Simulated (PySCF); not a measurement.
**Finite-field polarisability of Ar⁺ (argon, charge +1)**

[Ne] 3s2 3p5, 2P determinant. All numbers are calculated (PySCF 2.14, no relativity, point nucleus, in aug-cc-pV(D+d)Z (5s4p3d, 32 functions)). Frozen: [Ne]. Energy changes in a uniform field (μhartree):

```csv
axis,F (au),HF,MP2,CCSD,CCSD(T)
x,0.0055,-98.818,-98.355,-98.493,-98.666
x,0.011,-395.286,-393.436,-393.989,-394.682
y,0.0054,-98.292,-98.787,-99.212,-99.419
y,0.0108,-393.205,-395.191,-396.894,-397.720
```

By symmetry the remaining axis equals y.

(1) Derive α along x at CCSD(T) from the two fields.

(2) And the mean polarisability at each level?

Results:

(1) With ΔE = −αF²/2 − γF⁴/24, α = −(16 ΔE(F) − ΔE(2F))/(6F²) = 6.523 bohr³.

(2) The components xx, yy, zz at CCSD(T) are 6.523, 6.819, 6.819, the third axis being equal by symmetry to one of the two computed. Means: HF 6.672, MP2 6.684, CCSD 6.707, CCSD(T) 6.720 bohr³.
